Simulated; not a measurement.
Input (PBE/def2-TZVP):

Input:
```yaml
crystal:
  periodic: [false, false, false]
  atoms:
    - {symbol: Al, position_ang: [0.00000000, 0.00000000, 0.00000000]}
    - {symbol: F, position_ang: [-0.00000000, -0.00000000, -1.59181975]}
    - {symbol: F, position_ang: [0.00000000, 0.00000000, 1.59181975]}
basis:
  gaussian:
    orbitals: def2-TZVP
hamiltonian:
  xc: {name: PBE}
total_charge: 1
relax: {f_tol: 0.003, max_steps: 100}
```

Output:

```
WARN dft: RAYON_NUM_THREADS=1 ignored (pool sized by the plan → 1); use --threads N
Functional definition: PBE
integrals: 0.02 GiB planned
571 factors; their error is unknown
mean field: 0.19 GiB planned
mean field evaluation 1: about -11997.0729 eV, gradient 1.3e2 eV
mean field evaluation 2: about -11823.8964 eV, gradient 3.1e2 eV
mean field evaluation 4: about -12018.6500 eV, gradient 6.6e0 eV
mean field evaluation 8: about -12018.6978 eV, gradient 1.2e-1 eV
mean field evaluation 16: about -12018.6978 eV, gradient 5.1e-7 eV
mean field -12018.69778549 eV, -441.6789970507 hartree, gradient 5.0e-7 eV, S^2 0.000000; 0 other end points of the search recorded, 0 dependent functions left out
the calculation of the forces begins
reference -12018.69781993 eV, -441.6789983164 hartree; 15, 15 occupied and 84, 84 virtual orbitals, 571 factors
relax step   1: F+E_penalty+E_count = -12018.69778549 eV  Δ(F+E_penalty+E_count) = +0.000e0 eV  max|allowed force component| = 5.118e-1 eV/Å  Δτ_max = 0.0000 Å  (27 SCF iters, accepted)
these checks for a lower state are left out or cut short: starts, cluster_reference, orbital_swaps, neighbouring_geometries, increment
integrals: 0.02 GiB planned
571 factors; their error is unknown
mean field: 0.19 GiB planned
mean field -12018.70238867 eV, -441.6791662145 hartree, gradient 2.4e-5 eV, S^2 0.000000; 0 other end points of the search recorded, 0 dependent functions left out
the calculation of the forces begins
reference -12018.70242308 eV, -441.6791674789 hartree; 15, 15 occupied and 84, 84 virtual orbitals, 571 factors
relax step   2: F+E_penalty+E_count = -12018.70238867 eV  Δ(F+E_penalty+E_count) = -4.603e-3 eV  max|allowed force component| = 2.848e-1 eV/Å  Δτ_max = 0.0058 Å  (25 SCF iters, accepted)
these checks for a lower state are left out or cut short: starts, cluster_reference, orbital_swaps, neighbouring_geometries, increment
integrals: 0.02 GiB planned
571 factors; their error is unknown
mean field: 0.19 GiB planned
mean field evaluation 32: about -12018.7045 eV, gradient 2.5e-5 eV
mean field -12018.70452029 eV, -441.6792445502 hartree, gradient 2.5e-5 eV, S^2 0.000000; 0 other end points of the search recorded, 0 dependent functions left out
the calculation of the forces begins
reference -12018.70455465 eV, -441.6792458130 hartree; 15, 15 occupied and 84, 84 virtual orbitals, 571 factors
relax step   3: F+E_penalty+E_count = -12018.70452029 eV  Δ(F+E_penalty+E_count) = -2.132e-3 eV  max|allowed force component| = 2.403e-3 eV/Å  Δτ_max = 0.0076 Å  (25 SCF iters, accepted)
integrals: 0.02 GiB planned
571 factors; their error is unknown
mean field: 0.19 GiB planned
mean field -12018.70452029 eV, -441.6792445502 hartree, gradient 2.8e-5 eV, S^2 0.000000; 1 other end points of the search recorded, 0 dependent functions left out
the calculation of the forces begins
reference -12018.70455465 eV, -441.6792458130 hartree; 15, 15 occupied and 84, 84 virtual orbitals, 571 factors
Total energy: -12018.70455465 eV, -441.6792458130 hartree
Atom 0 at    -0.000000     0.000000     0.000000 Å, force     0.000000    -0.000000    -0.000000 eV/Å
Atom 1 at     0.000000    -0.000000    -1.605209 Å, force    -0.000000     0.000000     0.002403 eV/Å
Atom 2 at     0.000000    -0.000000     1.605209 Å, force    -0.000000     0.000000    -0.002403 eV/Å
Dipole moment:    -0.000000    -0.000000    -0.000000 e Å
```
